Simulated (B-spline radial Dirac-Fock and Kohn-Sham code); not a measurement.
Electron momentum distribution of Fm⁺: Compton profiles

System: Fm⁺, [Rn] 5f11 6d1 7s1 (an excited configuration).

Level of theory: the impulse approximation on configuration-average Dirac-Fock orbitals; an atomic code on a B-spline grid. pz is in atomic units of momentum; subshell profiles are per electron, for a selection of subshells; open shells are spread over both j values by their weights.

| pz | J total | J 3s1/2 | J 4d3/2 | J 5s1/2 | J 7s1/2 |
| --- | --- | --- | --- | --- | --- |
| 0 | 11.54 | 0.0515 | 0.0515 | 0.199 | 1.48 |
| 0.1 | 11.40 | 0.0514 | 0.0515 | 0.199 | 1.35 |
| 0.2 | 11.03 | 0.0514 | 0.0515 | 0.197 | 1.02 |
| 0.3 | 10.59 | 0.0514 | 0.0515 | 0.195 | 0.653 |
| 0.4 | 10.18 | 0.0513 | 0.0515 | 0.192 | 0.358 |
| 0.5 | 9.826 | 0.0513 | 0.0515 | 0.188 | 0.180 |
| 0.6 | 9.518 | 0.0512 | 0.0515 | 0.184 | 0.0978 |
| 0.8 | 8.911 | 0.0510 | 0.0515 | 0.172 | 0.0674 |
| 1 | 8.257 | 0.0508 | 0.0515 | 0.159 | 0.0635 |
| 1.2 | 7.618 | 0.0505 | 0.0515 | 0.144 | 0.0471 |
| 1.4 | 7.058 | 0.0502 | 0.0515 | 0.129 | 0.0287 |
| 1.6 | 6.598 | 0.0498 | 0.0515 | 0.113 | 0.0157 |
| 1.8 | 6.223 | 0.0493 | 0.0514 | 0.0981 | 0.00852 |
| 2 | 5.909 | 0.0488 | 0.0514 | 0.0839 | 0.00538 |
| 2.5 | 5.231 | 0.0474 | 0.0513 | 0.0546 | 0.00417 |
| 3 | 4.576 | 0.0458 | 0.0511 | 0.0359 | 0.00376 |
| 4 | 3.382 | 0.0418 | 0.0499 | 0.0230 | 0.00148 |
| 5 | 2.588 | 0.0373 | 0.0471 | 0.0223 | 0.000540 |
| 7 | 1.847 | 0.0276 | 0.0365 | 0.0138 | 0.000413 |
| 10 | 1.213 | 0.0151 | 0.0170 | 0.00339 | 8.95e-05 |
| 15 | 0.6154 | 0.00525 | 0.00314 | 0.00229 | 4.99e-05 |
| 20 | 0.3554 | 0.00392 | 0.00216 | 0.000598 | 1.35e-05 |
| 30 | 0.1459 | 0.00290 | 0.00131 | 0.000274 | 5.42e-06 |
| 40 | 0.07155 | 0.00105 | 0.000448 | 0.000124 | 2.51e-06 |
| 60 | 0.02394 | 0.000136 | 4.72e-05 | 1.16e-05 | < 1e-6 |
| 100 | 0.005965 | 9.67e-05 | 1.38e-06 | 7.23e-06 | < 1e-6 |

J(0) = 11.54. The 6p3/2 subshell gives the largest part, 14 %.

Mean momentum ⟨p⟩ by subshell (a.u.): 1s1/2 132, 2s1/2 46.8, 2p1/2 60.3, 2p3/2 45.6, 3s1/2 22.8, 3p1/2 27.1, 3p3/2 22.7, 3d3/2 27.3, 3d5/2 26.0, 4s1/2 12.3, 4p1/2 13.8, 4p3/2 12.1, 4d3/2 13.6, 4d5/2 13.1, 4f5/2 14.5, 4f7/2 14.3, 5s1/2 6.34, 5p1/2 6.84, 5p3/2 5.98, 5d3/2 6.15, 5d5/2 5.91, 5f5/2 4.93, 5f7/2 4.78, 6s1/2 2.66, 6p1/2 2.71, 6p3/2 2.18, 6d3/2 1.48, 6d5/2 1.39, 7s1/2 0.740.

Values without a named source are computed, but for edge energies of neutral atoms, which are taken from tables.
